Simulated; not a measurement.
The same molecule with X = O, S, Se. PBE0-D4/def2-TZVP geometries, multiplicity 1.

Scalar relativity is left out up to krypton.

```
 X         molecule  mean X–C bond length / Å  mean X–Si bond length / Å  HOMO–LUMO gap (PBE/def2-TZVPP) / eV  LUMO energy (PBE0/def2-TZVPP) / eV  HOMO–LUMO gap (ωB97M-V/def2-TZVPP) / eV
 O     `C[SiH]1CO1`                     1.478                      1.662                                 5.36                                0.12                                    11.47
Se  `C[SiH]1C[Se]1`                     2.025                      2.230                                 4.33                               -0.07                                    10.32
```

Question: Give the row for X = S, `C[SiH]1CS1`. (Best estimate.)

Answer: The calculation gave: 
| X | molecule | mean X–C bond length / Å | mean X–Si bond length / Å | HOMO–LUMO gap (PBE/def2-TZVPP) / eV | LUMO energy (PBE0/def2-TZVPP) / eV | HOMO–LUMO gap (ωB97M-V/def2-TZVPP) / eV |
| --- | --- | --- | --- | --- | --- | --- |
| S | `C[SiH]1CS1` | 1.867 | 2.090 | 4.93 | 0.21 | 10.88 |

From O to Se the mean X–C bond length rises at each step, by 0.547 Å in all; the mean X–Si bond length rises at each step, by 0.568 Å in all; the HOMO–LUMO gap (PBE/def2-TZVPP) falls at each step, by 1.03 eV in all; the LUMO energy (PBE0/def2-TZVPP) isn't monotonic: highest at S, lowest at Se; the HOMO–LUMO gap (ωB97M-V/def2-TZVPP) falls at each step, by 1.15 eV in all. Bonds lengthen as the atom grows down the group.

Spin–orbit coupling is left out; it splits and shifts lone-pair levels of the heavy atoms by tenths of an eV.

Positive LUMOs are unbound, so they and the gaps depend on the basis.

Wall-clock times of runs on species here (10 atoms): PBE0-D4/def2-TZVPP single point (3 runs), 3.1 to 5.5 s each on 2 to 4 threads; wB97M-V/def2-TZVPP single point (3 runs), 13 to 20 s each on 2 to 4 threads; B97M-V/def2-TZVPP single point (2 runs), 12 to 15 s each on 2 threads; PBE0-D4/def2-TZVP relaxation (3 runs), 23 to 38 s each on 2 to 4 threads; PBE0-D4/def2-TZVP vibrational analysis (2 runs), 2.3 to 3.3 min each on 2 threads. They ran on Arm Neoverse V1 or Arm Neoverse V2. The hosts were shared, and the program was a development build.
